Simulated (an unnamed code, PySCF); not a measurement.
Gas-phase reaction in SMILES: NC1CCCC1 -> [NH]C1CCCC1 + H atom (the H-N bond at the site shown breaks; other sites are not compared here)
Structures are relaxed separately at B3LYP-D3(BJ)/def2-TZVP in the unnamed code, one conformer each, not searched for the lowest. Frequencies are from the unnamed code or PySCF.
Geometry of the first species:
```
C
H 1 1.1028
N 1 1.4606 2 112.56
H 3 1.0139 1 110.66 2 59.10
H 3 1.0139 4 106.82 1 120.53
C 1 1.5293 2 108.16 3 124.89
H 6 1.0919 1 113.02 2 -49.23
H 6 1.0932 7 107.62 1 118.88
C 1 1.5293 2 108.16 3 -124.89
H 9 1.0919 1 113.02 2 49.23
H 9 1.0932 10 107.62 1 -118.88
C 9 1.5393 10 112.92 11 -122.82
H 12 1.0900 9 111.57 10 89.86
H 12 1.0912 13 106.67 9 120.92
C 6 1.5393 7 112.92 8 122.82
H 15 1.0900 6 111.57 7 -89.86
H 15 1.0912 16 106.67 6 -120.92
```

Wanted: bond dissociation energy (enthalpy at 298 K, with B3LYP-D3(BJ) rigid-rotor harmonic-oscillator terms), in kcal/mol. Correlated levels leave the core frozen unless marked. UHF or UKS for open shells. No spin-orbit coupling. No relativistic terms. CBS marks a two-point X^-3 extrapolation of the correlation energy; Hartree-Fock from the larger set. The bracket is a focal-point correction in the basis named.

| level | program | bond dissociation energy (kcal/mol) |
|---|---|---|
| PBE-D4/def2-TZVPD | unnamed code + dftd4 | [?] |
| BLYP-D3(BJ)/def2-TZVPD | unnamed code + dftd3 | 94.7 |
| BLYP/def2-TZVPD | unnamed code | 94.1 |
| revPBE-D4/def2-TZVPD | unnamed code + dftd4 | 94.1 |
| r2SCAN/def2-TZVPD | unnamed code | 93.9 |
| r2SCAN-D3(BJ)/def2-TZVPD | unnamed code + dftd3 | 94.0 |
| B3LYP-D4/def2-TZVPD | unnamed code + dftd4 | 96.9 |
| r2SCAN0-D4/def2-TZVPD | unnamed code + dftd4 | 94.3 |
| CAM-B3LYP-D3(BJ)/def2-TZVPD | unnamed code + dftd3 | 98.0 |
| CAM-B3LYP/def2-TZVPD | unnamed code | 97.7 |
| B2PLYP-D4/def2-TZVPD | unnamed code + dftd4 | [?] |
| CCSD/6-31G* | unnamed code | 87.8 |
| CCSD/cc-pVDZ | unnamed code | 92.8 |
| RI-MP2/CBS(cc-pVTZ,cc-pVQZ)+[CCSD(T)-MP2]/cc-pVTZ | unnamed code | 101.1 |

### Question
Some entries are withheld; supply them.

### Answer

- PBE-D4/def2-TZVPD, bond dissociation energy (kcal/mol): 95.8
- B2PLYP-D4/def2-TZVPD, bond dissociation energy (kcal/mol): 97.4
